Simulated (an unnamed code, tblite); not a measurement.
Removing and adding an electron: `C[Si](C)(C)C#Cc1ccc(-c2ccc(-c3ccc(-c4ccc(C#C[Si](C)(C)C)o4)o3)o2)o1`. The state is a singlet with charge 0. Geometry: PBE-D4/def2-SVP. The unnamed code, gas phase; energy differences of separate SCF runs; the oxidised species was run as a doublet alone; the reduced species was run as a doublet alone.

The xTB rows come from tblite. Single mean-field runs in def2-TZVP are fitted with def2-universal-jkfit.

```json
{"level": "GFN2-xTB", "−HOMO (eV)": "9.57", "vertical IE (eV)": "11.11", "−LUMO (eV)": "7.60", "vertical EA (eV)": "6.03", "HOMO–LUMO gap (eV)": "1.97", "IE − EA (eV)": "5.08"}
{"level": "PBE0-D4/def2-TZVP", "−HOMO (eV)": "5.19", "vertical IE (eV)": "6.23", "−LUMO (eV)": "2.03", "vertical EA (eV)": "1.09", "HOMO–LUMO gap (eV)": "3.16", "IE − EA (eV)": "5.14"}
```

Problem. Estimate the rows for GFN1-xTB, PBE-D4/def2-TZVP.

Solution. 
```json
{"level": "GFN1-xTB", "−HOMO (eV)": "10.38", "vertical IE (eV)": "11.89", "−LUMO (eV)": "8.47", "vertical EA (eV)": "6.96", "HOMO–LUMO gap (eV)": "1.91", "IE − EA (eV)": "4.93", "remarks": "–"}
{"level": "PBE-D4/def2-TZVP", "−HOMO (eV)": "4.48", "vertical IE (eV)": "6.02", "−LUMO (eV)": "2.64", "vertical EA (eV)": "1.22", "HOMO–LUMO gap (eV)": "1.84", "IE − EA (eV)": "4.79", "remarks": "HOMO above zero (-1 doublet)"}
```

   A HOMO above zero means that the electron is unbound at that level or that self-interaction error raises the level; the energy of removing that electron tells which. Raw xTB energy differences between charge states are shifted by several eV; the methods need an empirical correction for them. Sets without diffuse functions give affinities that are too small.

Wall time of the runs with 58 atoms in the input: PBE-D4/def2-TZVP single point in the unnamed code (3 runs), 14 to 20 s each on one NVIDIA H100 GPU, with 2 threads; PBE0-D4/def2-TZVP single point in the unnamed code (3 runs), 12 to 34 s each on one NVIDIA H100 GPU, with 2 threads. They ran on 2 threads of AMD EPYC 7R13, plus one NVIDIA H100 GPU. The hosts and some GPUs were shared, and the unnamed code was a development build.
